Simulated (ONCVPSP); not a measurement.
Pseudopotential generation for krypton (Kr): ONCV, LDA (Perdew-Wang 92), scalar-relativistic.

```json
{
 "Element": "Kr (Z = 36)",
 "Generator": "ONCVPSP 4.0.1",
 "Type": "optimised norm-conserving Vanderbilt (ONCV)",
 "Functional": "LDA (Perdew-Wang 92)",
 "Relativity": "scalar-relativistic",
 "Frozen core": "[Ar] 3d10",
 "Valence charge": "8",
 "Reference configuration": "4s2 4p3 (charge +3)",
 "Partial waves": "4s: rc 1.35 bohr, ncon 4, nbas 8, qcut 4.3 1/bohr, 1 projector; 4p: rc 1.55 bohr, ncon 4, nbas 7, qcut 6.1 1/bohr, 1 projector; d scattering state at 0.26 Ha: rc 1.55 bohr, ncon 4, nbas 8, qcut 6 1/bohr, 3 projectors, debl 0.3 Ha",
 "Local potential": "polynomial inside 1.00 bohr (lpopt 5, dvloc0 0 Ha)",
 "Core correction": "none"
}
```

In the d channel the program set the typed energies aside and used 0.050, 0.350, 0.650 Ha.

Problem. Estimate the cutoffs (Ha) at which the residual kinetic energy of the hardest occupied pseudo-wave falls to 1 and 0.1 mHa per electron.

Solution. 73 Ha and 94 Ha.

Problem. What does a ghost test show?

Solution. Ghosts flagged at negative energy: s at -102.4 eV, d at -102.6 eV (a further GHOST(-) flag falls on a real empty level of the atom); GHOST(+) flags only above 600 eV. A true bound ghost makes a file unfit for plane-wave use.

Problem. Which valence shell sets the plane-wave cutoff?

Solution. 4s: 73 Ha for 1 mHa per electron, against 16 Ha for 4p.

Problem. Tests: 4s2 4p6; 4s2 4p5; 4s2 4p4; 4s1 4p6. Which has the largest error in its energy relative to the reference configuration, and how large is it?

Solution. 4s2 4p6, with +121 meV (all-electron minus pseudo) on -77.04 eV.

Run time: the ONCVPSP run behind this took 3.7 s (wall time) on one thread (processor not recorded).
